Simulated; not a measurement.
A set of 12 reactions (substitution), with CCSD(T)/CBS values in kJ/mol:

```tsv
reaction	ΔE
`C[Si](Cl)(Cl)Cl` + `C[S][Zn][SH]` → `C[S][Zn][S]C` + `Cl[SiH](Cl)Cl`	85.8
`CC(C)C=N` + `CN[SiH2]Cl` → `CC(C)N(C)[SiH2]Cl` + `C=N`	40.0
`CO[SiH2]SC` + `CSCN` → `CNCSC` + `CS[SiH2]O`	-20.9
`CB(C)C=S` + `[F][SnH]([SH])[Cl]` → `C[S][SnH]([F])[Cl]` + `CBC=S`	59.0
`N#CC[SiH3]` + H–F → `N#CCF` + SiH₄	115.0
`CC(C)[NH][InH][Cl]` + `[NH2][Ge]([Cl])([Cl])[Cl]` → `CC(C)[NH][Ge]([Cl])([Cl])[Cl]` + `[NH2][InH][Cl]`	-2.5
`CCc1ccccc1` + `OC[SiH2]O` → `COC[SiH2]O` + `Cc1ccccc1`	42.6
`CC(C)(C)[CH2][AlH][Cl]` + `CCN` → `CCNC(C)(C)C` + `[CH3][AlH][Cl]`	12.6
`CB(C)[SiH3]` + `CC(N)O` → `CNC(C)O` + `CB[SiH3]`	84.5
`CCc1ccccc1` + `N=O` → `O=Nc1ccccc1` + `CC`	-23.8
`C[O][SnH]([CH3])[O]CC(F)(F)F` + `OBCl` → `FC(F)(F)COBCl` + `C[O][SnH]([CH3])[OH]`	22.9
`ClBC[O][GeH3]` + H–F → `FCBCl` + `[OH][GeH3]`	4.3
```

Program: an electronic-structure code. Geometries: PBE0-D4/def2-TZVP. ΔE: electronic, gas phase. CCSD(T)/CBS adds triple-zeta CCSD(T) − MP2 to the extrapolated MP2 energy (def2 sets, frozen cores). This one scheme is used for every species. DFT in def2-TZVPP. B3LYP here is the variant with VWN-RPA as its local correlation; programs differ in this. Elements past krypton have def2 core potentials. For Ge, In, Sn outer-core shells are correlated without core-valence functions, which leaves a few kJ/mol of doubt a bond. Scalar relativity is left out up to krypton. Each species was taken in one conformer, which may not be the lowest.

Q: Give the mean, mean absolute and largest difference (level minus CCSD(T)/CBS, kJ/mol) for: PBE-D4, r2SCAN-D4, B3LYP-D4, ωB97X-V, r2SCAN, PBE0, B3LYP, HF/def2-TZVPP, MP2/def2-TZVPP, CCSD(T)/def2-TZVPP, MP2/def2-QZVPP, SCS-MP2/def2-QZVPP, HF/CBS(def2), CCSD/CBS(def2). (An estimate is asked.)

A: Computed: 
```
             level  mean  mean absolute  largest
            PBE-D4  -4.2            5.6    -20.3
         r2SCAN-D4  -3.5            5.8    -23.2
          B3LYP-D4  -4.3            5.3    -15.5
           ωB97X-V  -3.4            4.7    -16.2
            r2SCAN  -3.8            6.6    -25.1
              PBE0  -3.1            5.6    -16.7
             B3LYP  -6.2            9.2    -23.0
     HF/def2-TZVPP  -4.9           10.6    -28.7
    MP2/def2-TZVPP   1.1            1.9      5.6
CCSD(T)/def2-TZVPP  -1.1            2.2     -7.9
    MP2/def2-QZVPP   1.7            2.6     10.4
SCS-MP2/def2-QZVPP  -0.7            1.4     -2.8
      HF/CBS(def2)  -4.9           10.6    -27.7
    CCSD/CBS(def2)   0.3            1.4      4.4
```

The largest T1 diagnostic in the set is 0.019, for `CBC=S` (customary mark 0.02).

CCSD(T)/CBS is a level of theory with its own doubt, and the functionals carry their triple-zeta basis error, so these figures describe this set and don't rank the functionals.

Wall-clock times of runs on species here (2 to 22 atoms): PBE-D4/def2-TZVPP single point (46 runs), 0.2 to 39 s each on 2 to 6 threads, plus one NVIDIA H100 GPU for 13 of the runs; r2SCAN-D4/def2-TZVPP single point (46 runs), 0.5 to 29 s each on 2 to 6 threads, plus one NVIDIA H100 GPU for 13 of the runs; MP2/def2-QZVPP single point (36 runs), 3.8 to 35 s each on 2 to 6 threads, plus one NVIDIA H100 GPU for 12 of the runs; PBE0-D4/def2-TZVP vibrational analysis (33 runs), 1.2 s to 6.7 min each on 2 to 5 threads, plus one NVIDIA H100 GPU for 5 of the runs. They ran on various AMD EPYC, Arm Neoverse and Intel Xeon processors (where recorded). Some hosts and some GPUs were shared, and the program was a development build.
